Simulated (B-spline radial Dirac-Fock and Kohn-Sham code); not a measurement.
## Np⁷⁺: scattering cross sections and density moments

System: Np⁷⁺, configuration [Xe] 4f14 5d10 5f1 6s2 6p5.

The run's input, task.json:

```json
{"items": [{
  "Z": 93,
  "q": 7,
  "cfg": [[1, 0, 2], [2, 0, 2], [2, 1, 6], [3, 0, 2], [3, 1, 6], [3, 2, 10], [4, 0, 2], [4, 1, 6], [4, 2, 10], [4, 3, 14], [5, 0, 2], [5, 1, 6], [5, 2, 10], [5, 3, 1], [6, 0, 2], [6, 1, 5]],
  "A": 237,
  "rrms": 5.7436,
  "do": ["scatter"],
  "s": [0.0, 0.05, 0.1, 0.15, 0.2, 0.25, 0.3, 0.35, 0.4, 0.45, 0.5, 0.6, 0.7, 0.8, 0.9, 1.0, 1.1, 1.2, 1.4, 1.6, 1.8, 2.0, 2.5, 3.0, 3.5, 4.0, 5.0, 6.0],
  "pz": [0, 0.1, 0.15, 0.21, 0.31, 0.45, 0.66, 0.96, 1.4, 2.1, 3.0, 4.4, 6.4, 9.3, 14.0, 20.0, 29.0, 42.0, 61.0, 90.0, 130.0],
  "hv_scatter": [2000, 10000, 17479.3, 20000, 50000, 100000, 200000, 1000000]
}]}
```

Command: `python xray_run.py task.json out`

Model: Dirac-Fock orbitals of the configuration average with a finite nucleus. Program: a B-spline atomic structure program.

| Quantity | Value |
| --- | --- |
| Sum of ⟨r⟩ | 39.90 bohr |
| Sum of ⟨r²⟩ | 36.87 bohr² |
| Sum of ⟨1/r⟩ | 798.64 per bohr |
| Langevin diamagnetic susceptibility | -29.2 × 10⁻⁶ cm³/mol |
| Lamb shielding (α²/3)Σ⟨1/r⟩ | 14180 ppm |

Coherent scattering is the Thomson cross section weighted by f₀², without anomalous dispersion; incoherent scattering is Klein-Nishina weighted by S. The Lamb formula is the non-relativistic shielding expression. Electron correlation is left out.

```
hν (keV)  coherent (b)  incoherent (b)  incoherent per electron (b)
       2          4559           1.909                       0.0222
      10          2194           13.65                        0.159
 17.4793          1268           20.61                        0.240
      20          1083           22.29                        0.259
      50         310.9           32.20                        0.374
     100         102.2           34.57                        0.402
     200         30.66           31.80                        0.370
    1000         1.512           17.93                        0.208
```

Incoherent scattering overtakes coherent scattering between 100 and 200 keV.

Values without a named source are computed, but for edge energies of neutral atoms, which are taken from tables.
